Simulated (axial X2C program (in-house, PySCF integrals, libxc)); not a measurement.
## Spin–orbit effects down a group: molecules with Ta, PBE0

Calculated with an in-house relativistic program for diatomic molecules, spin-free (one-electron X2C) or two-component (2c: spin–orbit coupling with atomic mean-field Coulomb and Gaunt terms, which also bring small scalar terms), in Dyall basis sets with cores contracted in-house; open shells are unrestricted.

Basis sets: At dyall-cv3z, Br dyall-v3z, Cl dyall-av3z, F dyall-v3z, Ta dyall-cv3z, Ta dyall-v3z.

```json
{"molecule": "TaF", "spin-free state": "M_S = 1, Λ = 0", "Re (Å)": "1.804", "ωe (cm⁻¹)": "727.0", "De (eV)": "6.20", "2c state": "Ω = 1", "Re 2c (Å)": "1.805", "ωe 2c (cm⁻¹)": "721.8", "De 2c (eV)": "n/a"}
{"molecule": "TaCl", "spin-free state": "M_S = 2, Λ = 1", "Re (Å)": "2.277", "ωe (cm⁻¹)": "381.9", "De (eV)": "4.52", "2c state": "Ω = 1", "Re 2c (Å)": "2.276", "ωe 2c (cm⁻¹)": "381.6", "De 2c (eV)": "n/a"}
{"molecule": "TaBr", "spin-free state": "M_S = 2, Λ = 1", "Re (Å)": "2.421", "ωe (cm⁻¹)": "257.1", "De (eV)": "3.98", "2c state": "Ω = 1", "Re 2c (Å)": "2.421", "ωe 2c (cm⁻¹)": "256.9", "De 2c (eV)": "n/a"}
{"molecule": "TaAt", "spin-free state": "M_S = 2, Λ = 1", "Re (Å)": "2.715", "ωe (cm⁻¹)": "165.2", "De (eV)": "3.02", "2c state": "Ω = 1", "Re 2c (Å)": "2.726", "ωe 2c (cm⁻¹)": "160.7", "De 2c (eV)": "n/a"}
```

Each entry is the lowest single determinant of a limited PBE0 search at one distance. De goes to single-determinant-based atoms at the same level (for ions the charge split of lowest energy) and is withheld (n/a) where an atom does not fit its ground term or J level. Main or longest-lived isotopes. One determinant is a doubtful description, or other states lie close, for TaF, TaCl, TaBr, TaAt; these need not be ground states, and all values refer to the states named. Some open-shell Ω = 0 determinants are out of reach, so the Ω given for TaF, TaCl, TaBr, TaAt need not be the lowest component. With several unpaired electrons the Ω given is that of one determinant, not necessarily of the lowest component. The functionals have no current term, which raises determinants with orbital currents.

Timing: 8 timed runs behind this (inputs of 2 atoms) took 8 to 38 s of wall time each (median 20 s), on 1 to 2 threads of Arm Neoverse N1 or Arm Neoverse V1. The hosts were shared with other jobs.
